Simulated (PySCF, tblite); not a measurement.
Isomers of C5H11NO2Si2. Method: GFN2-xTB as coded in tblite; computed harmonic values from a numerical Hessian at the method's own geometry, unscaled. This tight-binding method is rough: wavenumbers can miss measured ones by several per cent, in bad cases by 10 to 20. Modes of hydrogen on silicon can be 10 to 20 % off. One conformer each.

Electronic energies: PBE0/pcSseg-1 single points on the GFN2-xTB geometries (PySCF, gas phase).

```
                        SMILES  electronic energy, lowest = 0 (kcal/mol)
    C[SiH2]N([SiH3])CC#CC(=O)O                                      83.8
CO[Si@@H]1CC[C@H](C#N)[SiH2]O1                                       0.0
    CO/C=C\[Si@H](C#N)CO[SiH3]                                      86.9
```

**Question.** How do GFN2-xTB zero-point energies change the relative energies?

**Answer.** 
```json
{"SMILES": "CO[Si@@H]1CC[C@H](C#N)[SiH2]O1", "ZPE (kcal/mol)": "96.1", "of it from modes above 1550 cm⁻¹": "47.2", "electronic (kcal/mol)": "0.0", "with ZPE, lowest = 0 (kcal/mol)": "0.0", "lowest mode (cm⁻¹)": "25", "rings": "1"}
{"SMILES": "C[SiH2]N([SiH3])CC#CC(=O)O", "ZPE (kcal/mol)": "90.0", "of it from modes above 1550 cm⁻¹": "48.1", "electronic (kcal/mol)": "83.8", "with ZPE, lowest = 0 (kcal/mol)": "77.6", "lowest mode (cm⁻¹)": "16", "rings": "0"}
{"SMILES": "CO/C=C\\[Si@H](C#N)CO[SiH3]", "ZPE (kcal/mol)": "91.0", "of it from modes above 1550 cm⁻¹": "48.4", "electronic (kcal/mol)": "86.9", "with ZPE, lowest = 0 (kcal/mol)": "81.8", "lowest mode (cm⁻¹)": "11", "rings": "0"}
```

The zero-point energies span 6.1 kcal/mol, from `C[SiH2]N([SiH3])CC#CC(=O)O` to `CO[Si@@H]1CC[C@H](C#N)[SiH2]O1`. The order is unchanged.

**Question.** And how do the electronic energies of GFN2-xTB itself compare?

**Answer.** `CO[Si@@H]1CC[C@H](C#N)[SiH2]O1` 0.0; `C[SiH2]N([SiH3])CC#CC(=O)O` 80.9; `CO/C=C\[Si@H](C#N)CO[SiH3]` 100.4 kcal/mol, lowest = 0. Against the energies above, taken from the same isomer `CO[Si@@H]1CC[C@H](C#N)[SiH2]O1`, the largest difference is 13.5 kcal/mol.

Wall times with 21 atoms in the input: PBE0/pcSseg-1 NMR shielding in PySCF (3 runs), 61 s to 2.2 min each. They ran on one thread of Arm Neoverse N1 or Arm Neoverse V2. Each time covers all that its run computed. The hosts were shared with other jobs, which can slow a run.
